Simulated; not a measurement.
Species: C6H11, net charge -1, singlet state. It need not be the lowest isomer of its formula. Whether it binds its extra electron was not tested at this geometry. 
Structure (B3LYP-D3(BJ)/def2-TZVP minimum search):
SMILES: C/C=C(\C)[CH-]C
```xyz
17

C      2.5641     0.0015    -0.3707
C      1.2839    -0.6719     0.0401
C      0.0068    -0.1087    -0.0044
C     -0.1016     1.4101    -0.0272
C     -1.2029    -0.8075    -0.0022
C     -2.5249    -0.1974     0.3648
H      3.4245    -0.6149    -0.0819
H      2.6881     0.1874    -1.4638
H      2.7282     0.9782     0.1052
H      1.3279    -1.7605     0.0583
H     -0.7374     1.7508    -0.8514
H      0.8690     1.8934    -0.1339
H     -0.5575     1.7860     0.8966
H     -1.1476    -1.8925     0.0776
H     -2.7380     0.7352    -0.1765
H     -2.6607     0.0618     1.4434
H     -3.3483    -0.8812     0.1240
```
Charge -1, spin multiplicity 1.

Total electronic energies in hartree. Correlated levels leave the core frozen unless marked. No spin-orbit coupling. Non-relativistic unless marked X2C. Basis-set limits of correlation are two-point, X^-3; Hartree-Fock from the larger set. [CCSD(T)-MP2]/basis is that difference in the basis named.

```json
[
 {"level": "HF/STO-3G", "program": "unnamed code", "energy (Eh)": "-230.58501"},
 {"level": "r2SCAN-D3(BJ)/def2-TZVPD", "program": "unnamed code + dftd3", "energy (Eh)": "-235.14157"},
 {"level": "PBE0/6-31G*", "program": "unnamed code", "energy (Eh)": "-234.88747"},
 {"level": "PBE0/def2-SVP", "program": "unnamed code", "energy (Eh)": "-234.73294"},
 {"level": "PBE0/def2-TZVP", "program": "unnamed code", "energy (Eh)": "-234.98850"},
 {"level": "BHLYP-D4/def2-TZVPD", "program": "unnamed code + dftd4", "energy (Eh)": "-235.13993"},
 {"level": "r2SCANh/def2-TZVPD", "program": "unnamed code", "energy (Eh)": "-235.12779"},
 {"level": "HSE06/def2-TZVPD", "program": "unnamed code", "energy (Eh)": "-234.97716"},
 {"level": "LC-wPBE-D3(BJ)/def2-TZVPD", "program": "unnamed code + dftd3", "energy (Eh)": "-235.14036"},
 {"level": "LC-wPBE/def2-TZVPD", "program": "unnamed code", "energy (Eh)": "-235.12813"},
 {"level": "wB97X-V/def2-TZVPD", "program": "unnamed code", "energy (Eh)": "-235.21485"},
 {"level": "MP2/cc-pwCVTZ", "program": "unnamed code", "energy (Eh)": "-234.66073"},
 {"level": "SCS-MP2/aug-cc-pVTZ", "program": "unnamed code", "energy (Eh)": "-234.67362"},
 {"level": "X2C-CCSD(T)/cc-pVTZ-DK", "program": "unnamed code", "energy (Eh)": "-234.83655"},
 {"level": "RI-MP2/CBS(aug-cc-pVTZ,aug-cc-pVQZ)+[CCSD(T)-MP2]/aug-cc-pVTZ", "program": "unnamed code", "energy (Eh)": "-234.8823"}
]
```

Totals of different functionals don't rank their quality; only differences between species are comparable.
